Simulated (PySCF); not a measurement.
Isomers of C6H15PSi, mass 146.068 u with the commonest isotopes. Computed with PBE0/pcSseg-1 in PySCF (dipole) on a GFN2-xTB geometry, gas phase. One conformer each, none proved a minimum here; rigid rotors.

**Question.** Order these by rotational constant B, largest first.
A. `[CH3:1][CH2:2][SiH:3]1[CH2:4][CH2:5][PH:6][CH2:7][CH2:8]1` with C1–C2–Si3–C4 -179°, C2–Si3–C4–C5 -172°, Si3–C4–C5–P6 62°, C4–C5–P6–C7 -61°, C5–P6–C7–C8 60°
B. `[CH3:1][CH2:2][P:3]([SiH2:4][CH3:5])[CH:6]1[CH2:7][CH2:8]1` with C1–C2–P3–Si4 175°, C2–P3–Si4–C5 -173°, C2–P3–C6–C7 -170°
C. `[SiH3:1][P:2]1[CH2:3][CH2:4][CH2:5][CH2:6][CH2:7][CH2:8]1` with Si1–P2–C3–C4 -173°, P2–C3–C4–C5 -36°, C3–C4–C5–C6 -54°, C4–C5–C6–C7 100°

**Answer.** B (1099 MHz), C (967.5 MHz), A (812.9 MHz).

**Question.** Order these by rotational constant A, smallest first.
A. `[CH3:1][CH2:2][P:3]([SiH2:4][CH3:5])[CH:6]1[CH2:7][CH2:8]1` with C1–C2–P3–Si4 175°, C2–P3–Si4–C5 -173°, C2–P3–C6–C7 -170°
B. `[CH3:1][CH2:2][SiH:3]1[CH2:4][CH2:5][PH:6][CH2:7][CH2:8]1` with C1–C2–Si3–C4 -179°, C2–Si3–C4–C5 -172°, Si3–C4–C5–P6 62°, C4–C5–P6–C7 -61°, C5–P6–C7–C8 60°
C. `[CH3:1][Si:2]([CH3:3])([CH3:4])[P:5]1[CH2:6][CH2:7][CH2:8]1` with Si2–P5–C6–C7 87°, P5–C6–C7–C8 13°, C6–C7–C8–P5 -13°, Si2–P5–C8–C7 -87°
D. `[SiH3:1][P:2]1[CH2:3][CH2:4][CH2:5][CH2:6][CH2:7][CH2:8]1` with Si1–P2–C3–C4 -173°, P2–C3–C4–C5 -36°, C3–C4–C5–C6 -54°, C4–C5–C6–C7 100°

**Answer.** A (1635 MHz), C (1976 MHz), D (2431 MHz), B (2800 MHz).

**Question.** Order these by radius of gyration √(Σ m r²/M), smallest first.
A. `[CH3:1][CH2:2][SiH:3]1[CH2:4][CH2:5][PH:6][CH2:7][CH2:8]1` with C1–C2–Si3–C4 -179°, C2–Si3–C4–C5 -172°, Si3–C4–C5–P6 62°, C4–C5–P6–C7 -61°, C5–P6–C7–C8 60°
B. `[SiH3:1][P:2]1[CH2:3][CH2:4][CH2:5][CH2:6][CH2:7][CH2:8]1` with Si1–P2–C3–C4 -173°, P2–C3–C4–C5 -36°, C3–C4–C5–C6 -54°, C4–C5–C6–C7 100°
C. `[CH3:1][CH2:2][P:3]([SiH2:4][CH3:5])[CH:6]1[CH2:7][CH2:8]1` with C1–C2–P3–Si4 175°, C2–P3–Si4–C5 -173°, C2–P3–C6–C7 -170°
D. `[CH3:1][Si:2]([CH3:3])([CH3:4])[P:5]1[CH2:6][CH2:7][CH2:8]1` with Si2–P5–C6–C7 87°, P5–C6–C7–C8 13°, C6–C7–C8–P5 -13°, Si2–P5–C8–C7 -87°

**Answer.** D (2.102 Å), B (2.178 Å), C (2.246 Å), A (2.300 Å).

```
           SMILES  point group  Ia (u·Å²)  Ib (u·Å²)  Ic (u·Å²)      κ  μa (D)  μb (D)  μc (D)
  [SiH3]P1CCCCCC1           C1     207.86     522.36     655.67  -0.76    0.98    0.14    1.09
C[Si](C)(C)P1CCC1           Cs     255.79     516.95     518.09  -1.00    0.02    1.48    0.03
   CC[SiH]1CCPCC1           C1     180.48     621.71     743.08  -0.87    1.59    0.23    0.20
CCP([SiH2]C)C1CC1           C1     309.07     459.80     705.45  -0.17    0.23    0.48    0.99
```

Cost: 4 timed runs behind this (PBE0/pcSseg-1 NMR shielding; inputs of 23 atoms) needed 32 s to 2.3 min of wall time each, on one thread of Arm Neoverse N1 or Intel Xeon 6975P-C (where recorded). Some hosts were shared with other jobs.
